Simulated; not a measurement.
The hassium ion Hs+, configuration [Rn] 5f14 6d4 7s2 6f1 (not the ground configuration).

Calculated with a radial shooting solver on a logarithmic mesh with Libxc functionals: Dirac Kohn-Sham, revPBE, spin-unpolarised, spherical densities, point nucleus; open shells fill j = l - 1/2 first.

Energy parts (eV):
part                       energy
total                 -1169139.53
kinetic                1633189.52
electron-nucleus      -3204356.16
Hartree                 419851.28
exchange-correlation    -17824.18

Orbitals (lengths in bohr, moments of r in powers of bohr; r(90%) holds 90 % of the orbital's charge):
orbital,occ.,eigenvalue (eV),r(90%),<1/r>,<r>,<r^4>
1s1/2,2,-174517.1,0.0198,173.9,0.01044,7.714e-08
2s1/2,2,-34848.92,0.0692,45.86,0.04296,9.519e-06
2p1/2,2,-33717.76,0.0589,45.50,0.03382,5.139e-06
2p3/2,4,-24851.09,0.0759,27.52,0.04655,0.00001386
3s1/2,2,-9240.876,0.169,16.13,0.1134,0.0003421
3p1/2,2,-8738.537,0.161,15.95,0.1055,0.0002817
3p3/2,4,-6611.488,0.193,11.16,0.1282,0.0005764
3d3/2,4,-5891.815,0.171,11.06,0.1095,0.0003497
3d5/2,6,-5513.735,0.179,10.30,0.1158,0.0004210
4s1/2,2,-2589.740,0.350,6.859,0.2439,0.006497
4p1/2,2,-2355.707,0.349,6.716,0.2403,0.006379
4p3/2,4,-1758.786,0.407,5.086,0.2822,0.01186
4d3/2,4,-1412.779,0.405,4.917,0.2742,0.01141
4d5/2,6,-1313.218,0.420,4.647,0.2856,0.01330
4f5/2,6,-858.0921,0.405,4.427,0.2655,0.01129
4f7/2,8,-829.2705,0.412,4.326,0.2709,0.01213
5s1/2,2,-653.9083,0.686,3.143,0.4868,0.09790
5p1/2,2,-553.5898,0.707,3.018,0.4979,0.1097
5p3/2,4,-388.3094,0.826,2.386,0.5825,0.2051
5d3/2,4,-247.3611,0.899,2.176,0.6227,0.2855
5d5/2,6,-223.6363,0.938,2.065,0.6492,0.3378
6s1/2,2,-121.1253,1.45,1.356,1.024,1.932
6p1/2,2,-87.7364,1.58,1.233,1.110,2.761
5f5/2,6,-61.1819,1.21,1.649,0.7928,0.9600
6p3/2,4,-56.8749,1.94,0.9637,1.353,6.187
5f7/2,8,-56.6947,1.24,1.604,0.8132,1.074
6d3/2,4,-21.2087,2.71,0.7059,1.816,23.45
7s1/2,2,-20.5340,3.54,0.5158,2.481,68.70
6d5/2,0,-18.9031,2.89,0.6601,1.930,30.17
6f5/2,1,-2.5091,11.9,0.1459,8.065,8337
6f7/2,0,-2.5034,11.9,0.1450,8.099,8435

The highest occupied level is 6f5/2 at -2.509 eV. The configuration is held as typed, so some empty levels lie below it. Summed over all electrons, <r^2> = 136.7 bohr^2, which gives a Langevin (diamagnetic) susceptibility term of -108 x 10^-6 cm^3/mol. The density falls to 0.001 e/bohr^3 at r = 4.21 bohr.

Timing: the calculation behind this took 0.23 s (wall time) on one thread (processor not recorded).
